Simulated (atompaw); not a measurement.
## Pseudopotential generation for F: PAW (atompaw), LDA (PW92), scalar-relativistic.

```
Element                 : fluorine
Generator               : atompaw 4.2.0.5
Type                    : PAW
Functional              : LDA (PW92)
Relativity              : scalar-relativistic
Frozen core             : [He]
Valence charge          : 7
Reference configuration : 2s1.5 2p5.5
Partial waves           : 2s (bound): rc 0.60 bohr; 2s channel at -1.1 Ry: rc 1.75 bohr; 2p (bound): rc 1.75 bohr; 2p channel at 0.5 Ry: rc 1.75 bohr; 3d channel at 0.25 Ry: rc 1.75 bohr; 3d channel at 2.15 Ry: rc 1.40 bohr
Local potential         : troulliermartins scheme with l = 3 at 1 Ry, radius 1.55 bohr
Core correction         : smooth core density matched at 1.00 bohr
Augmentation charge     : gaussian compensation charge, radius 1.40 bohr; PAW radius 1.75 bohr; waves and projectors: custom polynom2 7 10 vanderbiltortho
```

All-electron outer shells of the reference configuration (LDA (PW92), scalar-relativistic, ld1.x):

```json
{"shell": "1s", "level (eV)": "-659.21", "outermost node (bohr)": "–", "outermost maximum (bohr)": "0.12"}
{"shell": "2s", "level (eV)": "-29.89", "outermost node (bohr)": "0.24", "outermost maximum (bohr)": "0.77"}
{"shell": "2p", "level (eV)": "-11.50", "outermost node (bohr)": "–", "outermost maximum (bohr)": "0.71"}
```

(1) Is a potential produced?

Answers

(1) No. atompaw 4.2.0.5 stopped with "atompaw: The overlap operator has at least one negative eigenvalue!": the overlap operator built from these waves and projectors is not positive definite.

The atompaw run behind this lasted 1.4 s of wall time on one thread (processor not recorded).
